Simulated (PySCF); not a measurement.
Isomers of C7H12N2.

All values: PBE0/pcSseg-1 (PySCF) at PBE0-D3(BJ)/def2-SVP geometries, gas phase, one conformer each.

(1) Rank by the highest Hirshfeld charge on any atom, lowest value first.
A. `CC(C)(C)c1cn[nH]c1`
B. `[CH:1]#[C:2][CH2:3][NH:4]/[N:5]=[C:6](/[CH3:7])[CH2:8][CH3:9]` with C2–C3–N4–N5 -77°, C3–N4–N5–C6 158°, N5–C6–C8–C9 -83°
C. `[CH2:1]=[CH:2][C@H:3]1[CH:4]=[N:5][N:6]([CH2:7][CH3:8])[CH2:9]1` with C1–C2–C3–C4 120°, N5–N6–C7–C8 -68°, C2–C3–C4–N5 101°, C4–N5–N6–C7 157°, N5–N6–C9–C3 -26°, C2–C3–C9–N6 -92°

(2) Rank by HOMO–LUMO gap, highest first.
A. `[CH2:1]=[CH:2][N:3]1[CH2:4][CH2:5][CH2:6][N:7]1[CH:8]=[CH2:9]` with C1–C2–N3–C4 -23°, C6–N7–C8–C9 138°, C2–N3–C4–C5 -145°, N3–C4–C5–C6 23°, C4–C5–C6–N7 -37°, C5–C6–N7–C8 -91°
B. `[CH2:1]=[CH:2][C@H:3]1[CH:4]=[N:5][N:6]([CH2:7][CH3:8])[CH2:9]1` with C1–C2–C3–C4 120°, N5–N6–C7–C8 -68°, C2–C3–C4–N5 101°, C4–N5–N6–C7 157°, N5–N6–C9–C3 -26°, C2–C3–C9–N6 -92°
C. `CC(C)(C)c1cn[nH]c1`

(3) Rank by dipole moment, lowest first.
A. `CC(C)(C)c1cn[nH]c1`
B. `[CH2:1]=[CH:2][N:3]1[CH2:4][CH2:5][CH2:6][N:7]1[CH:8]=[CH2:9]` with C1–C2–N3–C4 -23°, C6–N7–C8–C9 138°, C2–N3–C4–C5 -145°, N3–C4–C5–C6 23°, C4–C5–C6–N7 -37°, C5–C6–N7–C8 -91°
C. `[CH:1]#[C:2][CH2:3][NH:4]/[N:5]=[C:6](/[CH3:7])[CH2:8][CH3:9]` with C2–C3–N4–N5 -77°, C3–N4–N5–C6 158°, N5–C6–C8–C9 -83°

Answers

(1) C (+0.053 e), B (+0.105 e), A (+0.158 e).

(2) C (7.39 eV), A (6.42 eV), B (5.61 eV).

(3) C (1.96 D), A (2.29 D), B (2.56 D).

All values together:

```
             SMILES  μ (D)  HOMO (eV)  LUMO (eV)  lowest IAO charge (e)  highest IAO charge (e)  lowest Hirshfeld charge (e)  highest Hirshfeld charge (e)
      C=CN1CCCN1C=C   2.56      -5.59       0.83             -0.433 (C)              +0.161 (H)                   -0.169 (C)                    +0.052 (H)
    C#CCN/N=C(/C)CC   1.96      -6.18       0.31             -0.419 (C)              +0.230 (H)                   -0.125 (C)                    +0.105 (H)
C=C[C@H]1C=NN(CC)C1   1.88      -5.86      -0.25             -0.430 (C)              +0.158 (H)                   -0.124 (C)                    +0.053 (H)
 CC(C)(C)c1cn[nH]c1   2.29      -6.85       0.54             -0.405 (C)              +0.298 (H)                   -0.162 (N)                    +0.158 (H)
```

Conformers: `[CH2:1]=[CH:2][N:3]1[CH2:4][CH2:5][CH2:6][N:7]1[CH:8]=[CH2:9]` with C1–C2–N3–C4 -23°, C6–N7–C8–C9 138°, C2–N3–C4–C5 -145°, N3–C4–C5–C6 23°, C4–C5–C6–N7 -37°, C5–C6–N7–C8 -91°; `[CH:1]#[C:2][CH2:3][NH:4]/[N:5]=[C:6](/[CH3:7])[CH2:8][CH3:9]` with C2–C3–N4–N5 -77°, C3–N4–N5–C6 158°, N5–C6–C8–C9 -83°; `[CH2:1]=[CH:2][C@H:3]1[CH:4]=[N:5][N:6]([CH2:7][CH3:8])[CH2:9]1` with C1–C2–C3–C4 120°, N5–N6–C7–C8 -68°, C2–C3–C4–N5 101°, C4–N5–N6–C7 157°, N5–N6–C9–C3 -26°, C2–C3–C9–N6 -92°.

Timing: 4 timed runs behind this (PBE0/pcSseg-1 NMR shielding; inputs of 21 atoms) needed 28 to 49 s of wall time each, on one thread of various Arm Neoverse and Intel Xeon processors. The hosts were shared with other jobs.
